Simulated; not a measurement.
Computed order of ionisation of oganesson. At each step one electron was removed from each of the four highest sub-shells of the ion before, moves of one valence electron (up to charge 6) and the configuration listed by NIST were tried, and the lowest configuration was kept. Calculated with a radial shooting solver on a logarithmic mesh with Libxc functionals: non-relativistic Kohn-Sham, PBE, spin-polarised, spherical densities, point nucleus. Open shells are filled with parallel spins first.

species  lowest configuration found  margin to the next tried (eV)  IE (eV)
Og           [Rn] 5f14 6d10 7s2 7p6                              -   10.783
Og+          [Rn] 5f14 6d10 7s2 7p5                          7.965   18.070
Og2+         [Rn] 5f14 6d10 7s2 7p4                          8.393   25.760
Og3+         [Rn] 5f14 6d10 7s2 7p3                          8.844   36.246
Og4+         [Rn] 5f14 6d10 7s2 7p2                          6.884   45.026
Og5+         [Rn] 5f14 6d10 7s2 7p1                          7.916   53.984
Og6+             [Rn] 5f14 6d10 7s2                          9.144   73.663
Og7+             [Rn] 5f14 6d10 7s1                         40.068   85.013
Og8+                 [Rn] 5f14 6d10                         41.441   139.90
Og9+                  [Rn] 5f14 6d9                         56.513   157.32
Og10+                 [Rn] 5f14 6d8                         57.364   175.06
Og11+                 [Rn] 5f14 6d7                         58.224   193.11
Og12+                 [Rn] 5f14 6d6                         59.092   211.40
Og13+                 [Rn] 5f14 6d5                         59.969   235.24

Relativity is left out here, which matters for elements this heavy. Open shells are spherical and high-spin; term and fine-structure splittings are not resolved.

Cost: 15 timed runs behind this took 0.34 to 5.5 s of wall time each (median 0.35 s), on one thread (processor not recorded).
